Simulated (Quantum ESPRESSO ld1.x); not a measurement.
Input (ld1.x (Quantum ESPRESSO 7.5)):

```
 &input
    zed=101.0,
    iswitch=1,
    rel=2,
    dft='RXC-VWN',
    config='[Xe] 4f14 5d10',
    rel_dist='energy',
    lsmall=.true.,
    prefix='ld1',
    max_out_wfc=37,
    file_charge='ld1.rho',
 /
```

Command: `OMP_NUM_THREADS=1 ld1.x < ld1.in > ld1.out`

Output (excerpt):

```
     Program LD1 v.7.5 starts

     --------------------------- All-electron run ----------------------------

     dirac relativistic calculation

     atomic number is101.00
     dft =RXC-VWN   lsd =0 sic =0 latt =0  beta=0.20 tr2=1.0E-14
     Exchange-correlation= RXC-VWN
                           (   3   2   0   0   0   0   0)
     mesh =2153 r(mesh) =  99.57185 a.u. xmin = -8.00 dx = 0.00800
     1 Ry =  13.60569312 eV, c = 137.03599908

     n l j   nl                  e(Ry)          e(Ha)          e(eV)
     Spin orbit split results
     1 0 0.5 1S 1( 2.00)    -10699.3019     -5349.6509   -145571.4181
     2 0 0.5 2S 1( 2.00)     -2107.2730     -1053.6365    -28670.9095
     2 1 0.5 2P 1( 2.00)     -2037.8627     -1018.9313    -27726.5340
     2 1 1.5 2P 1( 4.00)     -1592.3570      -796.1785    -21665.1202
     3 0 0.5 3S 1( 2.00)      -578.0516      -289.0258     -7864.7928
     3 1 0.5 3P 1( 2.00)      -546.8869      -273.4435     -7440.7758
     3 1 1.5 3P 1( 4.00)      -441.4971      -220.7486     -6006.8741
     4 0 0.5 4S 1( 2.00)      -184.2065       -92.1033     -2506.2573
     4 1 0.5 4P 1( 2.00)      -169.8555       -84.9278     -2311.0022
     4 1 1.5 4P 1( 4.00)      -140.8742       -70.4371     -1916.6911
     3 2 1.5 3D 1( 4.00)      -394.7831      -197.3916     -5371.2980
     3 2 2.5 3D 1( 6.00)      -374.5961      -187.2980     -5096.6393
     5 0 0.5 5S 1( 2.00)       -71.9357       -35.9678      -978.7346
     5 1 0.5 5P 1( 2.00)       -65.8514       -32.9257      -895.9546
     5 1 1.5 5P 1( 4.00)       -57.5945       -28.7972      -783.6130
     4 2 1.5 4D 1( 4.00)      -118.8530       -59.4265     -1617.0777
     4 2 2.5 4D 1( 6.00)      -113.6953       -56.8476     -1546.9030
     4 3 2.5 4F 1( 6.00)       -84.6220       -42.3110     -1151.3409
     4 3 3.5 4F 1( 8.00)       -83.1602       -41.5801     -1131.4526
     5 2 1.5 5D 1( 4.00)       -48.5519       -24.2760      -660.5829
     5 2 2.5 5D 1( 6.00)       -47.1849       -23.5924      -641.9833
     Averaged results
     1 0     1S 1( 2.00)    -10699.3019     -5349.6509   -145571.4181
     2 0     2S 1( 2.00)     -2107.2730     -1053.6365    -28670.9095
     2 1     2P 1( 6.00)     -1740.8589      -870.4294    -23685.5915
     3 0     3S 1( 2.00)      -578.0516      -289.0258     -7864.7928
     3 1     3P 1( 6.00)      -476.6270      -238.3135     -6484.8414
     4 0     4S 1( 2.00)      -184.2065       -92.1033     -2506.2573
     4 1     4P 1( 6.00)      -150.5346       -75.2673     -2048.1281
     3 2     3D 1(10.00)      -382.6709      -191.3354     -5206.5028
     5 0     5S 1( 2.00)       -71.9357       -35.9678      -978.7346
     5 1     5P 1( 6.00)       -60.3468       -30.1734      -821.0602
     4 2     4D 1(10.00)      -115.7584       -57.8792     -1574.9729
     4 3     4F 1(14.00)       -83.7867       -41.8934     -1139.9762
     5 2     5D 1(10.00)       -47.7317       -23.8659      -649.4231

     final scf error:  8.2E-15 reached in  33 iterations

     Etot =  -71123.415625 Ry,  -35561.707812 Ha, -967683.366847 eV

     Ekin =   92566.036557 Ry,   46283.018279 Ha, 1259425.087010 eV
     Encl = -185670.321319 Ry,  -92835.160660 Ha,-2526173.413916 eV
     Eh   =   22848.263559 Ry,   11424.131780 Ha,  310866.462383 eV
     Exc  =    -867.394422 Ry,    -433.697211 Ha,  -11801.502324 eV

     normalization and overlap integrals

     s(1S/1S) =  1.000000  <r> =   0.0118  <r2> =    0.0002  r(max) =   0.0068
     s(2S/2S) =  1.000000  <r> =   0.0488  <r2> =    0.0029  r(max) =   0.0418
     s(2P/2P) =  1.000000  <r> =   0.0390  <r2> =    0.0020  r(max) =   0.0299
     s(2P/2P) =  1.000000  <r> =   0.0505  <r2> =    0.0031  r(max) =   0.0392
     s(3S/3S) =  1.000000  <r> =   0.1277  <r2> =    0.0188  r(max) =   0.1192
     s(3P/3P) =  1.000000  <r> =   0.1193  <r2> =    0.0168  r(max) =   0.1100
     s(3P/3P) =  1.000000  <r> =   0.1398  <r2> =    0.0227  r(max) =   0.1291
     s(4S/4S) =  1.000000  <r> =   0.2746  <r2> =    0.0853  r(max) =   0.2631
     s(4P/4P) =  1.000000  <r> =   0.2714  <r2> =    0.0841  r(max) =   0.2589
     s(4P/4P) =  1.000000  <r> =   0.3101  <r2> =    0.1092  r(max) =   0.2967
     s(3D/3D) =  1.000000  <r> =   0.1198  <r2> =    0.0168  r(max) =   0.0992
     s(3D/3D) =  1.000000  <r> =   0.1256  <r2> =    0.0184  r(max) =   0.1040
     s(5S/5S) =  1.000000  <r> =   0.5447  <r2> =    0.3314  r(max) =   0.5278
     s(5P/5P) =  1.000000  <r> =   0.5573  <r2> =    0.3481  r(max) =   0.5406
     s(5P/5P) =  1.000000  <r> =   0.6255  <r2> =    0.4375  r(max) =   0.6095
     s(4D/4D) =  1.000000  <r> =   0.3028  <r2> =    0.1056  r(max) =   0.2828
     s(4D/4D) =  1.000000  <r> =   0.3137  <r2> =    0.1131  r(max) =   0.2920
     s(4F/4F) =  1.000000  <r> =   0.2945  <r2> =    0.1005  r(max) =   0.2429
     s(4F/4F) =  1.000000  <r> =   0.2996  <r2> =    0.1038  r(max) =   0.2468
     s(5D/5D) =  1.000000  <r> =   0.6583  <r2> =    0.4878  r(max) =   0.6293
     s(5D/5D) =  1.000000  <r> =   0.6772  <r2> =    0.5157  r(max) =   0.6498

     ------------------------ End of All-electron run ------------------------
```

Run on one thread of a shared host, so times are rough (Intel(R) Xeon(R) Processor @ 2.60GHz): 0.87 s of CPU time, 0.92 s wall, 33 iterations on 2153 mesh points.
